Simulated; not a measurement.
The numbers below are computed, except where a source is named.
Pb2+, 80 electrons, occupied as [Xe] 4f14 5d10 7s2 (not the ground configuration). Level of theory: scalar-relativistic Kohn-Sham, PBE, spin-polarised, spherical densities, finite nucleus; Fermi nuclear charge, rms radius 5.5012 fm (a radial shooting solver on a logarithmic mesh with Libxc functionals).

Unscreened Slater integrals over Kohn-Sham orbitals (eV). They are taken over the spin-up orbitals. Empty in this configuration: 6s.

F0(7s,7s): 5.4845
F0(7s,5d): 7.0910
G2(7s,5d): 0.40986
F0(7s,5p): 7.2189
G1(7s,5p): 0.22305
F0(7s,4f): 7.4463
G3(7s,4f): 0.10496
F0(7s,6s): 6.7161
G0(7s,6s): 0.39855
F0(5d,5d): 19.409
F2(5d,5d): 10.199
F4(5d,5d): 6.8244
F0(5d,5p): 21.652
F2(5d,5p): 10.975
G1(5d,5p): 13.381
G3(5d,5p): 8.3379
F0(5d,4f): 24.942
F2(5d,4f): 6.0557
F4(5d,4f): 2.8424
G1(5d,4f): 1.8378
G3(5d,4f): 1.8128
G5(5d,4f): 1.4751
F0(5d,6s): 13.902
G2(5d,6s): 3.0279
F0(5p,5p): 25.083
F2(5p,5p): 13.542
F0(5p,4f): 30.953
F2(5p,4f): 9.5517
G2(5p,4f): 3.3654
G4(5p,4f): 2.9271
F0(5p,6s): 14.518
G1(5p,6s): 1.2069
F0(4f,4f): 54.701
F2(4f,4f): 27.502
F4(4f,4f): 17.590
F6(4f,4f): 12.755
F0(4f,6s): 15.552
G3(4f,6s): 0.48699
F0(6s,6s): 11.861

Timing: the calculation behind this needed 0.35 s (wall time) on one thread (processor not recorded).
